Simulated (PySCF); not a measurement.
Gas-phase reaction: 4 Si(OH)3OCH3 = 4 Si(OH)4 + C4H8 (1-butene)

Computed with PySCF and rigid-rotor harmonic-oscillator thermochemistry at 1 bar. † marks an energy on the PBE0/def2-TZVP geometry and frequencies. MP2 freezes the core. All species are closed-shell singlets. Si(OH)3OCH3: computed as isolated molecules; such fragments, hydroxides, amides, oligomers or adducts are transient or little studied in the gas. MP2 isn't extrapolated to the basis-set limit.

MP2/def2-SVP† gives ΔH°(298 K) = -115 kJ.

Task: What do LDA/def2-TZVP†, ωB97M-V/def2-TZVP†, PBE0/def2-SVP† give?

Result: LDA/def2-TZVP†: -101 kJ; ωB97M-V/def2-TZVP†: -120 kJ; PBE0/def2-SVP†: -86 kJ. For scale, ΔH°(298 K) is -115 kJ at this level, -120 kJ at ωB97M-V/def2-TZVP†, and runs from -154 to 19 kJ over the 18 levels computed.
